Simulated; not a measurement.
A nudged elastic band was laid between two geometries of BrH + CH5BO (10 atoms, charge 0, multiplicity 1).

Level of theory: RKS B3LYP-D4/def2-SVP.

* movable images: 5
* climbing image: yes
* spring: 5.0 eV/Å²
* optimiser: quadratic models (default)
* start path: through a guess of the saddle point
* force threshold: 0.05 eV/Å
* iteration limit: 60
* end points: relaxed

Initial state:

```xyz
10
Properties=species:S:1:pos:R:3
B -0.403 0.132 -0.138
O -0.594 0.786 1.044
H -1.485 0.695 1.411
H 0.708 0.244 -0.602
C -1.527 -0.700 -0.847
H -1.182 -1.738 -1.004
H -2.493 -0.731 -0.316
H -1.702 -0.294 -1.860
Br 1.742 2.757 2.415
H 0.710 1.904 1.875
```

Final state:

```xyz
10
Properties=species:S:1:pos:R:3
B -0.066 0.464 0.014
O -0.261 0.103 1.639
H -1.123 0.466 1.912
H 1.047 0.051 -0.210
C -1.308 -0.175 -0.732
H -1.322 -1.274 -0.631
H -2.282 0.219 -0.388
H -1.242 0.049 -1.809
Br -0.069 2.515 0.070
H 0.399 0.639 2.115
```

(1) What changes between the two ends?

(2) What energy profile does the band end with?

(3) What is the geometry of the highest image?

(4) What are the harmonic wavenumbers there?

Results:

(1) Bonds broken: Br9–H10. Bonds formed: B1–Br9, O2–H10. BrH + CH5BO becomes CH6BBrO.

(2) The forces met the threshold. The highest image is number 5 of 0 to 6, 0.86 eV above the first end and 0.53 eV above the last; the last end lies 0.33 eV above the first. A vibrational analysis at the climbing image gives one clearly imaginary mode, 937i cm⁻¹: a first-order saddle point. The orbitals stay closed-shell, which can raise the energy where a bond breaks towards radicals; this wasn't checked here.

```csv
image,path coordinate (Å),energy (eV),Br9–H10 (Å),B1–Br9 (Å),O2–H10 (Å)
0,0.00,0.00,1.44,4.24,1.91
1,0.88,0.01,1.44,4.20,1.92
2,1.76,0.02,1.44,4.06,1.96
3,2.63,0.05,1.44,3.82,2.03
4,3.51,0.13,1.44,3.31,1.95
5,4.39,0.86,1.73,2.57,1.20
6,5.62,0.33,2.82,2.05,0.97
```

(3) 
```xyz
10
Properties=species:S:1:pos:R:3:forces:R:3
B -0.049 0.111 0.121 0.00 0.00 0.04
O -0.137 0.148 1.613 0.00 0.00 -0.03
H -1.057 0.078 1.917 0.00 0.00 0.00
H 1.070 -0.088 -0.255 -0.01 0.00 0.00
C -1.344 -0.212 -0.688 0.03 0.02 -0.01
H -1.457 -1.313 -0.746 -0.01 -0.01 0.00
H -2.267 0.203 -0.252 0.01 0.00 0.00
H -1.260 0.149 -1.725 -0.01 -0.01 0.01
Br 0.188 2.650 0.438 0.00 0.00 0.01
H 0.085 1.329 1.555 0.00 0.00 -0.02
```

(4) 937i, 140, 164, 318, 354, 416, 512, 716, 775, 880, 963, 1026, 1105, 1157, 1266, 1342, 1421, 1440, 1464, 2693, 3007, 3084, 3127, 3759 cm⁻¹.

Time of the run: 7.8 min on 2 threads of Arm Neoverse N1, on a shared host, peak memory 0.24 GiB.
